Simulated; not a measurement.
Cartesian coordinates (Å):
```xyz
8

C      1.5338    -0.4282     0.2055
C      0.2503    -0.1857    -0.0309
Si    -1.0749     0.9375    -0.5049
Si    -1.2168    -1.3186    -0.6167
H      1.9432    -1.4364     0.1858
H      2.2404     0.3649     0.4361
H     -1.5314     2.2000     0.1497
H     -2.1231    -0.1515     0.2122
```
Charge 0, spin multiplicity 1.

Method: frozen-core CCSD(T)/cc-pVTZ // PBE0-D4/def2-TZVP.

| Item | Value |
|---|---|
| HF energy | -655.82649 Ha |
| MP2 correlation energy | -0.54984 Ha |

### Question
Estimate the CCSD correlation energy, the (T) correction, the total energy and the T1 diagnostic.

### Answer

```
Property                         Value
-----------------------  -------------
CCSD correlation energy    -0.58832 Ha
(T) correction             -0.03367 Ha
CCSD(T) total energy     -656.44848 Ha
T1 diagnostic                    0.019
```
